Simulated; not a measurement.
Calculated with an electronic-structure code (gas phase, PBE0-D4/def2-TZVP geometries, no zero-point term in ΔE). CCSD(T)/CBS adds triple-zeta CCSD(T) − MP2 to the extrapolated MP2 energy (def2 sets, frozen cores). Functionals use def2-TZVPP. For Br outer-core shells are correlated without core-valence functions, which leaves a few kJ/mol of doubt a bond. Scalar relativity is left out up to krypton. Each species was taken in one conformer, which may not be the lowest.

Reaction (ligand exchange at a B–C bond): `BCC(F)Br` + `C=C[SiH2]N` → `BN[SiH2]C=C` + `CC(F)Br`

Q: Is it downhill or uphill in electronic energy at CCSD(T)/CBS, and by how much? (Estimate.)

A: the program gave: Downhill: ΔE = -142.1 kJ/mol.

Q: What do these levels give: PBE0-D4, PBE, r2SCAN, CCSD/def2-TZVPP, CCSD(T)/def2-TZVPP, MP2/CBS(def2)? (Estimate.)

A: Computed: PBE0-D4 -140.9, PBE -142.9, r2SCAN -141.6, CCSD/def2-TZVPP -142.6, CCSD(T)/def2-TZVPP -144.2, MP2/CBS(def2) -142.7 kJ/mol.

Largest T1 diagnostic among the species: 0.012.

In def2-TZVPP, CCSD(T) changes the Hartree–Fock value by −3.5 kJ/mol (the triples alone add −1.6 kJ/mol) and MP2 changes it by −4.1 kJ/mol.

Wall times of runs on species here (8 to 13 atoms): PBE0-D4/def2-TZVPP single point (4 runs), 2.7 to 6.5 s each; PBE0-D4/def2-TZVP vibrational analysis (3 runs), 2.1 to 5.3 min each. They ran on 2 to 4 threads of Arm Neoverse V2 (where recorded). Some hosts were shared with other jobs. The program was a development build.
